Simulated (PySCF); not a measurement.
A series of related molecules.

All values: PBE0/pcSseg-1 (PySCF) at GFN2-xTB geometries, gas phase, one conformer each.

(1) Rank by HOMO–LUMO gap, lowest first.
A. `C=NC1=CCO[SiH2]C(=O)C1`
B. `C=NC1=CCOC(=O)[SiH2]1`
C. `C=NC1=C[SiH2]OC(=O)C1`

(2) Rank by the highest IAO charge on any atom, lowest value first.
A. `C=NC1=CCOC(=O)[SiH2]1`
B. `C=NC1=C[SiH2]OC(=O)C1`
C. `C=NC1=CCO[SiH2]C(=O)C1`

(3) Rank by the lowest IAO charge on any atom, lowest value first.
A. `C=NC1=CCO[SiH2]C(=O)C1`
B. `C=NC1=CCOC(=O)[SiH2]1`
C. `C=NC1=C[SiH2]OC(=O)C1`
D. `C1C(=CCOC(=O)[SiH2]1)N=C`

## Answers

(1) A (4.93 eV), C (5.51 eV), B (5.81 eV).

(2) A (+0.688 e), C (+0.939 e), B (+1.008 e).

(3) A (-0.652 e), C (-0.580 e), D (-0.560 e), B (-0.428 e).

All values together:

| SMILES | formula | μ (D) | HOMO (eV) | LUMO (eV) | lowest IAO charge (e) | highest IAO charge (e) | lowest Hirshfeld charge (e) | highest Hirshfeld charge (e) |
| --- | --- | --- | --- | --- | --- | --- | --- | --- |
| C=NC1=CCO[SiH2]C(=O)C1 | C6H9NO2Si | 4.38 | -6.52 | -1.59 | -0.652 (O) | +0.939 (Si) | -0.230 (O) | +0.381 (Si) |
| C=NC1=CCOC(=O)[SiH2]C1 | C6H9NO2Si | 5.67 | -6.99 | -1.46 | -0.560 (C) | +0.686 (Si) | -0.257 (O) | +0.344 (Si) |
| C=NC1=CCOC(=O)[SiH2]1 | C5H7NO2Si | 4.22 | -7.00 | -1.19 | -0.428 (O) | +0.688 (Si) | -0.266 (O) | +0.343 (Si) |
| C=NC1=C[SiH2]OC(=O)C1 | C5H7NO2Si | 5.73 | -7.20 | -1.69 | -0.580 (O) | +1.008 (Si) | -0.264 (O) | +0.414 (Si) |

Conformers: `[CH2:1]=[N:2][C:3]1=[CH:4][CH2:5][O:6][SiH2:7][C:8](=[O:9])[CH2:10]1` with C1–N2–C3–C4 -53°, C3–C4–C5–O6 55°, C4–C5–O6–Si7 0°, C5–O6–Si7–C8 -53°, O6–Si7–C8–O9 -162°; `[CH2:1]=[N:2][C:3]1=[CH:4][CH2:5][O:6][C:7](=[O:8])[SiH2:9][CH2:10]1` with C1–N2–C3–C4 52°, C3–C4–C5–O6 -88°, C4–C5–O6–C7 70°, C5–O6–C7–O8 -179°, O6–C7–Si9–C10 -22°; `[CH2:1]=[N:2][C:3]1=[CH:4][CH2:5][O:6][C:7](=[O:8])[SiH2:9]1` with C1–N2–C3–C4 -68°, C3–C4–C5–O6 -49°, C4–C5–O6–C7 52°, C5–O6–C7–O8 176°, O6–C7–Si9–C3 -30°; `[CH2:1]=[N:2][C:3]1=[CH:4][SiH2:5][O:6][C:7](=[O:8])[CH2:9]1` with C1–N2–C3–C4 54°, C3–C4–Si5–O6 -19°, C4–Si5–O6–C7 16°, Si5–O6–C7–O8 -168°, O6–C7–C9–C3 -45°.

Time and hardware: 4 timed runs behind this (PBE0/pcSseg-1 NMR shielding; inputs of 16 to 19 atoms) took 30 to 90 s of wall time each, on one thread of Arm Neoverse N1 or Arm Neoverse V2. The hosts were shared with other jobs, which can slow a run.
